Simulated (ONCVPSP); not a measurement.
## curium ONCV: all-electron and pseudo phase curves

Cm (Z = 96), optimised norm-conserving Vanderbilt (ONCV), made with ONCVPSP 4.0.1 (PBEsol, non-relativistic). Core [Xe] 4f14 5d10, reference 5f7 6s2 6p6 6d1 7s2. Waves: 6s+7s: rc 2.70 bohr, ncon 4, nbas 8, qcut 3.6 1/bohr, 2 projectors; 6p: rc 1.85 bohr, ncon 3, nbas 6, qcut 4.8 1/bohr, 2 projectors, debl 3.2 Ha; 6d: rc 2.50 bohr, ncon 3, nbas 8, qcut 4.1 1/bohr, 2 projectors, debl 3.5 Ha; 5f: rc 1.20 bohr, ncon 4, nbas 9, qcut 14.1 1/bohr, 2 projectors, debl 3.9 Ha. Local part: polynomial inside 1.00 bohr (lpopt 5, dvloc0 6 Ha). Core correction: none.

The phase is arctan(r·R′/R) of the radial function R(r), unwrapped; energies in Ha, scanned from -3 to 5 Ha. A pole is an energy at which the radial function vanishes at the test radius. The pseudo phase is shifted by a multiple of π to meet the all-electron one at the reference energy, and phase errors are pseudo minus all-electron; the curves can meet again beyond the range given. Levels narrower than the energy grid can be missing from the lists of poles. Where the grid stepped over a known ghost or core level, its pole and its step of π were put in at the level’s energy.

Q: For each channel, where are the poles, and over which energies does the pseudopotential scatter like the atom?

A:

```json
{"channel": "s", "radius (bohr)": "2.74", "reference energy (Ha)": "-0.13", "poles, all-electron": "-1.34, 2.28", "poles, pseudo": "-1.34, 1.93, 3.40", "unbroken range about the reference energy with phases within 0.05 rad": "below 2.0", "phase error 1 Ha above the reference energy (rad)": "-0.008"}
{"channel": "p", "radius (bohr)": "1.88", "reference energy (Ha)": "-0.89", "poles, all-electron": "0.90", "poles, pseudo": "-1.32, 0.90", "unbroken range about the reference energy with phases within 0.05 rad": "above -1.3", "phase error 1 Ha above the reference energy (rad)": "+0.000"}
{"channel": "d", "radius (bohr)": "2.53", "reference energy (Ha)": "-0.14", "poles, all-electron": "0.72", "poles, pseudo": "0.71, 3.81", "unbroken range about the reference energy with phases within 0.05 rad": "below 2.4", "phase error 1 Ha above the reference energy (rad)": "-0.002"}
{"channel": "f", "radius (bohr)": "1.22", "reference energy (Ha)": "-0.55", "poles, all-electron": "1.85", "poles, pseudo": "1.85", "unbroken range about the reference energy with phases within 0.05 rad": "the whole range", "phase error 1 Ha above the reference energy (rad)": "-0.000"}
```

Note: ghosts flagged at negative energy: s at -254.2 eV, p at -35.9 eV; GHOST(+) flagged for d at 104.3 eV. A true bound ghost makes a file unfit for plane-wave use.

Phases in the s channel:

```
E (Ha)  all-electron  pseudo
 -2.98         1.358   1.358
 -2.54         1.320   1.320
 -2.10         1.238   1.238
 -1.66         0.561   0.560
 -1.22        -1.671  -1.672
 -0.78        -1.851  -1.852
 -0.34        -2.074  -2.074
  0.10        -2.801  -2.802
  0.54        -4.081  -4.087
  0.98        -4.454  -4.463
  1.42        -4.589  -4.604
  1.86        -4.662  -4.696
  2.30        -4.715  -4.863
  2.74        -4.761  -7.676
  3.18        -4.814  -7.824
  3.62        -4.894  -7.879
  4.06        -5.077  -7.926
  4.50        -6.011  -7.983
  4.94        -7.395  -8.084
```

Timing: the ONCVPSP run behind this took 6.8 s (wall time) on one thread (processor not recorded).
